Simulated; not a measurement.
Molecule: CH$_{7}$ClNSi$_{2}$ (charge 0, doublet). It need not be the lowest isomer of its formula. 
Geometry from a B3LYP-D3(BJ)/def2-TZVP optimisation:
SMILES: C[Si@H](Cl)N[SiH2]
```xyz
12

Si     0.5473     0.3433    -0.6078
C      1.3800    -1.3126    -0.6762
Cl     1.3355     1.3964     1.0085
N     -1.1607     0.1660    -0.4559
Si    -2.1026    -1.1154     0.2503
H      0.8274     1.1862    -1.7862
H      1.0005    -1.9032    -1.5120
H      2.4555    -1.1795    -0.8029
H      1.2175    -1.8743     0.2447
H     -1.6811     1.0231    -0.6019
H     -1.4392    -2.4050    -0.0805
H     -3.4650    -1.0634    -0.3514
```
Charge 0, spin multiplicity 2.

Total electronic energies in hartree. Correlated levels leave the core frozen unless marked. Open shells are spin-unrestricted. No spin-orbit coupling. Non-relativistic unless marked X2C. CBS marks a two-point X^-3 extrapolation of the correlation energy; Hartree-Fock from the larger set. [CCSD(T)-MP2]/basis is that difference in the basis named.

| level | program | energy (Eh) |
|---|---|---|
| HF/cc-pVTZ | unnamed code | -1133.92974 |
| PBE-D3(BJ)/def2-TZVPD | unnamed code + dftd3 | -1135.79040 |
| r2SCAN-D4/def2-TZVPD | unnamed code + dftd4 | -1136.26567 |
| B97M-V/def2-TZVPD | unnamed code | -1136.12333 |
| B3LYP-D4/def2-TZVPD | unnamed code + dftd4 | -1136.48021 |
| PBE0/STO-3G | unnamed code | -1122.91083 |
| r2SCAN0/def2-TZVPD | unnamed code | -1136.24341 |
| HSE06-D4/def2-TZVPD | unnamed code + dftd4 | -1135.87140 |
| HSE06/def2-TZVPD | unnamed code | -1135.86117 |
| CAM-B3LYP/def2-TZVPD | unnamed code | -1136.37614 |
| B2PLYP-D3(BJ)/def2-TZVPD | unnamed code + dftd3 | -1135.94948 |
| RPA@PBE/cc-pV(T+d)Z | unnamed code | -1135.26681 |
| MP2/STO-3G | unnamed code | -1121.25388 |
| MP2/cc-pV(D+d)Z | unnamed code | -1134.49054 |
| SCS-MP2/6-31G | unnamed code | -1133.96680 |
| SCS-MP2/cc-pV(Q+d)Z | unnamed code | -1134.83094 |
| CCSD/6-31G* | unnamed code | -1134.40964 |
| CCSD/cc-pV(D+d)Z | unnamed code | -1134.55666 |
| CCSD(T)/6-31G* | unnamed code | -1134.42632 |
| X2C-CCSD(T)/cc-pVTZ-DK | unnamed code | -1137.48270 |
| CCSD(T) with core electrons (1s frozen past Ne)/cc-pwCVTZ | unnamed code | -1135.74046 |
| RI-MP2/CBS(cc-pV(T+d)Z,cc-pV(Q+d)Z)+[CCSD(T)-MP2]/cc-pV(Q+d)Z | unnamed code | -1134.9597 |
| CCSD(T)/CBS(cc-pV(T+d)Z,cc-pV(Q+d)Z) | unnamed code | -1134.9575 |

Totals of different functionals don't rank their quality; only differences between species are comparable.
